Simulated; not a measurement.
Computed with an electronic-structure code on PBE0-D4/def2-TZVP structures; ΔE is electronic, products minus reactants. CCSD(T)/CBS adds triple-zeta CCSD(T) − MP2 to the extrapolated MP2 energy (def2 sets, frozen cores). This one scheme is used for every species. DFT in def2-TZVPP. For Br outer-core shells are correlated without core-valence functions, which leaves a few kJ/mol of doubt a bond. Scalar relativity is left out up to krypton. Each species was taken in one conformer, which may not be the lowest.

`C[Si](N)(Cl)Br` + H₂O → `C[Si](O)(Cl)Br` + NH₃  (formal hydrolysis of the Si–N bond)

| level | ΔE (kcal/mol) | difference from CCSD(T)/CBS |
| --- | --- | --- |
| PBE-D4 | -10.7 | -0.2 |
| B97M-V | -12.6 | -2.1 |
| r2SCANh-D4 | -11.7 | -1.2 |
| BHLYP-D4 | -11.5 | -1.0 |
| CAM-B3LYP-D4 | -11.6 | -1.1 |
| B2PLYP | -11.9 | -1.4 |
| PBE | -11.3 | -0.8 |
| r2SCAN | -12.1 | -1.6 |
| CAM-B3LYP | -12.1 | -1.6 |
| HF/def2-TZVPP | -12.7 | -2.2 |
| CCSD(T)/CBS | -10.5 | 0 |

Largest T1 diagnostic among the species: 0.009.

Leaving LDA and LC-ωPBE aside and taking each functional with its dispersion term where it has one, the values, not all of them listed here, spread over 2.3 kcal/mol, from B97M-V to revPBE-D4. The D4 term adds +0.9 kcal/mol with B3LYP and +0.5 kcal/mol with PBE0; it sums over pairs of atoms, weighted by their polarisabilities, and B3LYP, whose exchange is more repulsive, gets the larger term.

CCSD(T)/CBS has its own doubt, a few kJ/mol and more with outer-core shells, so smaller differences from it don't rank the levels.

B3LYP here is the variant with VWN-RPA as its local correlation; programs differ in this.

Wall-clock times of runs on species here (3 to 10 atoms): revPBE-D4/def2-TZVPP single point (4 runs), 0.2 to 4 s each; BHLYP-D4/def2-TZVPP single point (4 runs), 0.25 to 8 s each; r2SCANh-D4/def2-TZVPP single point (4 runs), 0.4 to 12 s each; CCSD(T)/def2-TZVPP single point (4 runs), 0.3 s to 6.8 min each. They ran on 2 to 4 threads of various AMD EPYC and Arm Neoverse processors (where recorded). Some hosts were shared, and the program was a development build.
